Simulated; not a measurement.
Es, 99 electrons, occupied as [Rn] 5f11 7s2 (the NIST ground configuration). Method: scalar-relativistic Kohn-Sham, LDA (Slater exchange, Perdew-Wang correlation), spin-polarised, spherical densities, finite nucleus; open shells are filled with parallel spins first (spin-orbit coupling, left out, can overturn this in heavy ions); Fermi nuclear charge, rms radius 5.85 fm (estimated from 0.836 A^(1/3) + 0.57 fm); computed with a radial shooting solver on a logarithmic mesh with Libxc functionals. Some entries of the table are withheld. Estimate them.

orbital,occ.,eigenvalue (hartree),<r> (bohr),r(max) (bohr)
1s down,1,-5104.007,0.01221,0.007072
1s up,1,-5104.007,0.01221,0.007072
2s up,1,-982.3041,0.05118,0.04300
2s down,1,-982.3032,0.05118,0.04300
2p up,3,-793.7264,0.04874,0.03757
2p down,3,-793.7255,0.04874,0.03757
3s up,1,-253.6983,0.1323,0.1224
3s down,1,-253.6839,0.1323,0.1224
3p up,3,-202.2231,0.1382,0.1270
3p down,3,-202.2079,0.1382,0.1270
3d up,5,-162.3935,0.1262,0.1041
3d down,5,-162.3811,0.1262,0.1041
4s up,1,-67.25253,0.2843,0.2714
4s down,1,-67.24189,0.2843,0.2714
4p up,3,-50.48324,0.3095,0.2937
4p down,3,-50.47334,0.3095,0.2937
4d up,5,-35.32705,0.3199,0.2962
4d down,5,-35.31613,0.3199,0.2962
4f up,7,-19.89042,0.3101,0.2533
4f down,7,-19.87528,0.3101,0.2534
5s up,1,-15.40272,0.5778,0.5529
5s down,1,-15.35793,0.5773,0.5526
5p up,3,-10.02574,0.6550,0.6187
5p down,3,-9.97076,0.6543,0.6182
5d up,5,-4.86187,0.7581,0.6909
5d down,5,-4.79959,0.7575,0.6902
6s up,1,(1),1.274,(2)
6s down,1,(3),1.280,(4)
6p up,3,-0.92792,1.628,1.416
6p down,3,-0.89012,1.644,1.423
5f up,7,-0.19984,1.152,0.8479
7s up,1,-0.15687,3.822,3.185
7s down,1,-0.15205,3.877,3.230
5f down,4,-0.14217,1.178,0.8480

Answer. 
(1) 6s up eigenvalue (hartree): -2.16379
(2) 6s up r(max) (bohr): 1.161
(3) 6s down eigenvalue (hartree): -2.10998
(4) 6s down r(max) (bohr): 1.163

The calculation behind this needed 3 s of wall time on one thread (processor not recorded).
